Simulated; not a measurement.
## Molecular dynamics of C$_{3}$H$_{12}$OSi$_{2}$

Input file:

```yaml
crystal:
  periodic: [false, false, false]
  atoms:
    - { symbol: Si, position_ang: [-0.054415, -0.071395, -0.137311] }
    - { symbol: O, position_ang: [-0.157009, -0.322753, 1.583158] }
    - { symbol: Si, position_ang: [-1.275738, -0.441234, 2.888799] }
    - { symbol: H, position_ang: [-2.446664, -1.353469, 2.542805] }
    - { symbol: H, position_ang: [-0.545578, -1.011482, 4.085628] }
    - { symbol: H, position_ang: [-1.839316, 0.923321, 3.258834] }
    - { symbol: C, position_ang: [1.807327, 0.042032, -0.544902] }
    - { symbol: H, position_ang: [2.323204, -0.881459, -0.233737] }
    - { symbol: H, position_ang: [1.960016, 0.182721, -1.629458] }
    - { symbol: H, position_ang: [2.266365, 0.891025, -0.011718] }
    - { symbol: C, position_ang: [-0.969699, 1.552303, -0.590288] }
    - { symbol: H, position_ang: [-2.042779, 1.480646, -0.341524] }
    - { symbol: H, position_ang: [-0.542454, 2.406052, -0.037615] }
    - { symbol: H, position_ang: [-0.879952, 1.757504, -1.6718] }
    - { symbol: C, position_ang: [-0.87501, -1.558132, -1.027207] }
    - { symbol: H, position_ang: [-1.937198, -1.647455, -0.740698] }
    - { symbol: H, position_ang: [-0.821998, -1.430195, -2.123171] }
    - { symbol: H, position_ang: [-0.364301, -2.49883, -0.760196] }
basis:
  gaussian: { orbitals: "6-31G" }
hamiltonian:
  xc: revpbe
  dispersion: d4
md:
  timestep: 2.5
  n_steps: 40
  ensemble: nve
  temperature: 3000.0
  initial_velocities: maxwell_boltzmann
  seed: 154558
```

Command:

```bash
$ dft run input.yaml --threads 2 --pin off --max-ram 3072MiB --backend cpu --events-out ev --progress --plain --runs-dir out
```

It starts from a relaxed structure.

Output, in part (step lines, the closing report, with atoms numbered from 0):

```
md step     0: t =     0.00 fs  T =  3000.0 K  F+E_penalty+E_count = -21103.92064494 eV  E_kin = 6.204480 eV  conserved = -21097.71616499 eV  (26 SCF iters)
[... lines left out ...]
Total energy: -21089.58967075 eV, -775.0281253628 hartree
Atom 0 at    -0.508433    -0.361927     0.078825 Å, force    -0.407837     2.470135    -0.772419 eV/Å
Atom 1 at     0.048670    -0.099794     1.698216 Å, force    -0.779081     0.094071     1.534525 eV/Å
Atom 2 at    -1.190832    -0.329555     2.986485 Å, force     2.651733    -1.714262    -0.015884 eV/Å
Atom 3 at    -1.721477    -1.789716     2.760646 Å, force    -0.290535     0.528182     0.327639 eV/Å
Atom 4 at    -0.209174    -0.418173     4.174234 Å, force    -0.504954     0.099789     0.006702 eV/Å
Atom 5 at    -2.091132     0.778756     3.122657 Å, force    -1.202190     0.901092     0.160654 eV/Å
Atom 6 at     1.341359    -0.274817    -0.587404 Å, force   -13.169627   -30.048335   -24.250665 eV/Å
Atom 7 at     1.813226    -1.314508    -0.489905 Å, force    -0.011178     1.592293    -0.120670 eV/Å
Atom 8 at     1.216136     0.003699    -1.698991 Å, force     0.612040    -0.442831     1.549166 eV/Å
Atom 9 at     1.589278     0.272089    -0.148505 Å, force    12.783420    27.334185    22.090758 eV/Å
Atom 10 at    -0.757358     1.666898    -0.724481 Å, force    -0.928154    -0.400676     0.237108 eV/Å
Atom 11 at    -1.691345     1.725834    -1.257315 Å, force    -1.208375    -0.194195    -0.240259 eV/Å
Atom 12 at    -0.875109     2.207055     0.203474 Å, force    -0.241230     0.366074     0.924295 eV/Å
Atom 13 at    -0.127757     2.331322    -1.350049 Å, force     1.061689    -1.136848     0.053078 eV/Å
Atom 14 at    -2.346176    -1.062490     0.742397 Å, force     0.013343     1.692716    -1.846317 eV/Å
Atom 15 at    -3.126476    -0.242605     0.782767 Å, force     1.102313     0.730437     0.662335 eV/Å
Atom 16 at    30.988312    -5.064510   -33.573890 Å, force    -0.000021     0.000002     0.000029 eV/Å
Atom 17 at    -3.063351    -1.722385     0.261704 Å, force     0.518645    -1.871829    -0.300075 eV/Å
Dipole moment:    -3.239835     0.303355     2.724184 e Å
```

The steps, from the saved trajectory:

```
time (fs)  T (K)  potential energy less start (eV)  conserved less start (meV/atom)
        0   3000                             0.000                             0.00
      2.5   2314                             2.129                            39.51
        5   1595                             3.692                            43.73
      7.5    815                             5.527                            56.07
       10   1086                             4.569                            33.94
     12.5   1236                             4.242                            32.99
       15   1434                             4.172                            51.84
     17.5   1864                             3.576                            68.15
       20   2093                             2.944                            59.32
     22.5   2235                             2.987                            78.03
       25   2052                             3.048                            60.46
     27.5   1578                             4.574                            90.71
       30   1915                             4.576                           129.52
     32.5   1356                             5.882                           137.90
       35   1872                             4.478                           119.15
     37.5   1726                             4.523                           104.91
       40   3679                            10.032                           635.36
     42.5  16898                            10.380                          2173.49
       45  16867                            10.980                          2203.32
     47.5  16417                            11.682                          2190.59
       50  16183                            12.535                          2211.15
     52.5  16804                            10.959                          2194.90
       55  16286                            12.354                          2212.89
     57.5  17299                            11.418                          2277.28
       60  16559                            13.043                          2282.50
     62.5  16312                            13.487                          2278.82
       65  16334                            13.351                          2273.78
     67.5  16763                            12.803                          2292.59
       70  17988                            10.153                          2286.17
     72.5  16636                            11.899                          2227.80
       75  17147                            11.423                          2260.04
     77.5  16552                            12.509                          2252.09
       80  16373                            12.941                          2255.48
     82.5  16294                            13.075                          2253.90
       85  16426                            13.202                          2276.03
     87.5  16160                            12.314                          2196.14
       90  16894                            10.594                          2185.00
     92.5  16623                            11.233                          2189.34
       95  16535                            11.513                          2194.78
     97.5  17031                            10.082                          2172.21
      100  19192                            14.331                          2656.64
```

All steps were run. The conserved energy changed by up to 2700 meV per atom, so the integration failed: the time step of 2.5 fs is too long for the fastest motions that this run met, and the later frames carry no physical meaning.

Parted: C15–H17 1.10 → 48.01 Å. It ends as C3H11OSi2 + H. Pairs count as bonded within 1.25 times the sum of covalent radii (0.12 Å more for H–H).

Last frame:

```xyz
18
Properties=species:S:1:pos:R:3
Si -0.508 -0.362 0.079
O 0.049 -0.100 1.698
Si -1.191 -0.330 2.986
H -1.722 -1.790 2.761
H -0.209 -0.418 4.174
H -2.091 0.779 3.123
C 1.341 -0.275 -0.587
H 1.813 -1.315 -0.490
H 1.216 0.004 -1.699
H 1.589 0.272 -0.148
C -0.757 1.667 -0.725
H -1.691 1.726 -1.257
H -0.875 2.207 0.203
H -0.128 2.331 -1.350
C -2.346 -1.062 0.742
H -3.127 -0.243 0.783
H 30.988 -5.064 -33.574
H -3.063 -1.722 0.262
```

Run time: 5.4 min on 2 threads of Intel(R) Xeon(R) Processor @ 2.50GHz (Skylake/Cascade Lake) (shared host), peak memory 0.18 GiB.
